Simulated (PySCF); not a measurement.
Geometry (Å), atoms numbered from 1 in this order:
```xyz
26

W    -0.010   -0.011   -2.640
C    -0.018    0.000   -0.513
N    -0.020    0.005    0.658
C    -0.008    0.010    2.087
C     1.448    0.104    2.549
C    -0.809    1.224    2.564
C    -0.651   -1.292    2.571
H     1.915    1.028    2.179
H     1.487    0.107    3.648
H     2.029   -0.754    2.181
H    -0.817    1.254    3.663
H    -1.848    1.169    2.209
H    -0.362    2.157    2.192
H    -0.089   -2.163    2.204
H    -1.688   -1.370    2.215
H    -0.655   -1.316    3.670
C     0.006   -0.022   -4.690
O     0.018   -0.029   -5.837
C     2.055   -0.009   -2.609
O     3.200   -0.012   -2.588
C    -2.076   -0.016   -2.639
O    -3.221   -0.018   -2.632
C    -0.013    2.055   -2.638
O    -0.014    3.200   -2.634
C    -0.003   -2.076   -2.611
O     0.004   -3.221   -2.589
```

- PBE0-D3(BJ)/def2-SVP structure
- shieldings: GIAO KT2/pcSseg-1 (def2-TZVP on W)
- program: PySCF 2.14.0 with density-fitted response routines
- scalar relativity only through the core potential, single conformer, isolated molecule, equivalent nuclei averaged

Chemical shifts δ = σref − σ; TMS for $^{13}$C, $^{1}$H; $^{15}$N against NH3; H2O for $^{17}$O, all at this level.

```tsv
atoms	nucleus	count	δ (ppm)
C17	$^{13}$C	1	192.2
O18	$^{17}$O	1	392.5
N3	$^{15}$N	1	?
C2	$^{13}$C	1	147.3
H8/H9/H10/H11/H12/H13/H14/H15/H16	$^{1}$H	9	1.51
C4	$^{13}$C	1	?
C5/C6/C7	$^{13}$C	3	32.7
O20/O22/O24/O26	$^{17}$O	4	388.0
C19/C21/C23/C25	$^{13}$C	4	?
```

Question: Estimate the values marked ?.

Answer: 
- C19/C21/C23/C25: 190.6 ppm, carbon bonded to O, W
- C4: 56.1 ppm, carbon bonded to 3 C, N
- N3: 203.7 ppm, nitrogen bonded to 2 C

W is described by an effective core potential, so it has no shielding of its own here; spin–orbit effects on the atoms bonded to it, which can be large, are absent, and the values of these neighbours are rough. Shifts are as computed, not scaled to solution data. Of 1313 compounds with measured shifts, 239 miss one by over three times the rms of a fit or turn the order of signals round; such compounds aren't used in these exercises. Unscaled 17O shifts of doubly bonded oxygen tend to come out too high, by tens of ppm or more. Experimental scales use liquid or dissolved standards, which lie at an offset from isolated NH3 (liquid NH3: subtract about 20 ppm) and H2O (liquid H2O: subtract about 36 ppm). Unscaled 15N shifts of sp2 nitrogen come out 20 to 40 ppm too high even then.

Cost: the KT2/pcSseg-1 W:def2-TZVP NMR shielding run behind this (26 atoms in its input) needed 88 s on 2 threads of Intel Xeon 6975P-C, with a peak memory of 3 GiB. The host was shared, so the time is rough.
